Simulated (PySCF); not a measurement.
C₃H₈BNO. Atoms are numbered in the order given.

```xyz
14

C     -2.1517     0.4353     0.1487
C     -0.9658    -0.4902    -0.0108
C      0.0902    -0.5058     1.1249
B      0.9898     0.0266    -0.0760
N      2.3187     0.4023    -0.2936
O     -0.0277     0.0131    -1.0151
H     -1.8193     1.4388     0.4603
H     -2.6973     0.5346    -0.8028
H     -2.8449     0.0441     0.9109
H     -1.3002    -1.4993    -0.3100
H      0.3175    -1.4992     1.5382
H     -0.1241     0.1906     1.9497
H      2.6533     0.7089    -1.1995
H      3.0211     0.3920     0.4329
```

The structure is a stationary point at B3LYP-D3(BJ)/def2-SVP. The structure was generated by enumeration; whether it is a known compound was not checked. One conformer was computed; it need not be the lowest.

Calculation: PBE/def2-TZVP (PySCF).

ESP charges are fitted to the potential on shells at 1.4 to 2.0 van der Waals radii. Atomic charges (e):

```json
[
 {"atom": "C1", "meta-Löwdin": "-0.35", "IAO": "-0.44", "Löwdin": "-0.29", "ESP fit": "-0.65"},
 {"atom": "C2", "meta-Löwdin": "0.15", "IAO": "0.12", "Löwdin": "-0.26", "ESP fit": "(withheld)"},
 {"atom": "C3", "meta-Löwdin": "-0.38", "IAO": "-0.47", "Löwdin": "-0.17", "ESP fit": "(withheld)"},
 {"atom": "B4", "meta-Löwdin": "0.28", "IAO": "0.37", "Löwdin": "-0.87", "ESP fit": "0.80"},
 {"atom": "N5", "meta-Löwdin": "-0.47", "IAO": "-0.58", "Löwdin": "0.05", "ESP fit": "(withheld)"},
 {"atom": "O6", "meta-Löwdin": "-0.41", "IAO": "-0.44", "Löwdin": "0.36", "ESP fit": "-0.52"},
 {"atom": "H7", "meta-Löwdin": "0.11", "IAO": "0.14", "Löwdin": "0.13", "ESP fit": "(withheld)"},
 {"atom": "H8", "meta-Löwdin": "0.12", "IAO": "0.15", "Löwdin": "0.13", "ESP fit": "(withheld)"},
 {"atom": "H9", "meta-Löwdin": "0.12", "IAO": "0.15", "Löwdin": "0.13", "ESP fit": "(withheld)"},
 {"atom": "H10", "meta-Löwdin": "0.10", "IAO": "0.13", "Löwdin": "0.14", "ESP fit": "-0.01"},
 {"atom": "H11", "meta-Löwdin": "0.12", "IAO": "0.15", "Löwdin": "0.15", "ESP fit": "0.16"},
 {"atom": "H12", "meta-Löwdin": "0.12", "IAO": "0.15", "Löwdin": "0.15", "ESP fit": "0.18"},
 {"atom": "H13", "meta-Löwdin": "0.24", "IAO": "0.28", "Löwdin": "0.18", "ESP fit": "(withheld)"},
 {"atom": "H14", "meta-Löwdin": "0.25", "IAO": "0.28", "Löwdin": "0.18", "ESP fit": "(withheld)"}
]
```

What belongs in the gaps? (The exact figures need the calculation; the answer reports its results.)


- C2, ESP fit: 0.58
- C3, ESP fit: -0.75
- N5, ESP fit: -1.19
- H7, ESP fit: 0.18
- H8, ESP fit: 0.17
- H9, ESP fit: 0.15
- H13, ESP fit: 0.46
- H14, ESP fit: 0.44

Computed Mayer and Wiberg (Löwdin basis) orders of the bonds:
```tsv
bond	Mayer	Wiberg
C1–C2	0.99	1.28
C2–C3	0.97	1.11
C3–B4	1.03	1.15
B4–N5	1.35	1.84
C2–O6	0.94	1.24
B4–O6	1.24	1.76
C1–H7	0.96	0.89
C1–H8	0.96	0.90
C1–H9	0.96	0.89
C2–H10	0.94	0.83
C3–H11	0.93	0.84
C3–H12	0.93	0.83
N5–H13	0.90	0.89
N5–H14	0.92	0.90
```
